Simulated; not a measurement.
Reactions of `N#[C][SnH3]`.

Isolated molecules relaxed with PBE0-D4/def2-TZVP; ΔE leaves out vibrations. CCSD(T)/CBS adds triple-zeta CCSD(T) − MP2 to the extrapolated MP2 energy (def2 sets, frozen cores). This one scheme is used for every species. DFT in def2-TZVPP. Elements past krypton have def2 core potentials. For Mg, Sn outer-core shells are correlated without core-valence functions, which leaves a few kJ/mol of doubt a bond. Scalar relativity is left out up to krypton. Each species was taken in one conformer, which may not be the lowest.

| reaction | r2SCAN-D4 (kJ/mol) | CCSD/CBS(def2) (kJ/mol) | HF/CBS(def2) (kJ/mol) | CCSD(T)/CBS(def2) (kJ/mol) |
| --- | --- | --- | --- | --- |
| `N#[C][SnH3]` + `C[CH2][Zn][NH2]` → `[CH3][SnH2][C]#N` + `[CH3][Zn][NH2]` | -51 | -57 | -48 | -57 |
| `N#[C][SnH3]` + `CSS` → `CS[S][SnH3]` + `C#N` | -36 | -34 | -19 | -36 |
| `N#[C][SnH3]` + `COC(C)=N` → `CO[C](=N)[SnH3]` + `CC#N` | 46 | 56 | 68 | 53 |
| `N#[C][SnH3]` + `Cl[SiH](Cl)Cl` → `N#C[Si](Cl)(Cl)Cl` + `[SnH4]` | 0 | 13 | 20 | 11 |
| `N#[C][SnH3]` + `BC(=C)[SiH2]C` → `B[C](=C)[SnH3]` + `C[SiH2]C#N` | 0 | 0 | 6 | 0 |
| `N#[C][SnH3]` + `FCS` → `FC[S][SnH3]` + `C#N` | -32 | -30 | -18 | -31 |
| `N#[C][SnH3]` + `CCS[SiH2]C` → `CC[S][SnH3]` + `C[SiH2]C#N` | -16 | -17 | -16 | -16 |
| `N#[C][SnH3]` + `N[SiH](O)F` → `N[SiH](F)[O][SnH3]` + `C#N` | -12 | -12 | -8 | -13 |
| `N#[C][SnH3]` + `[SiH3][O][Mg][Cl]` → `N#[C][SnH2][Cl]` + `[MgH][O][SiH3]` | 116 | 116 | 120 | 114 |
| `N#[C][SnH3]` + `OCO` → `OC[O][SnH3]` + `C#N` | 20 | 21 | 27 | 20 |

Largest T1 diagnostic: 0.014, for `N#[C][SnH3]`.

Wall-clock times of runs on species here (3 to 15 atoms): PBE0-D4/def2-TZVPP single point (27 runs), 0.3 to 7 s each on 2 to 4 threads, plus one NVIDIA H100 GPU for one of the runs; PBE0-D4/def2-TZVP vibrational analysis (18 runs), 3.6 s to 5.9 min each on 2 to 4 threads. They ran on various AMD EPYC, Arm Neoverse and Intel Xeon processors (where recorded). Some hosts and some GPUs were shared, and the program was a development build.
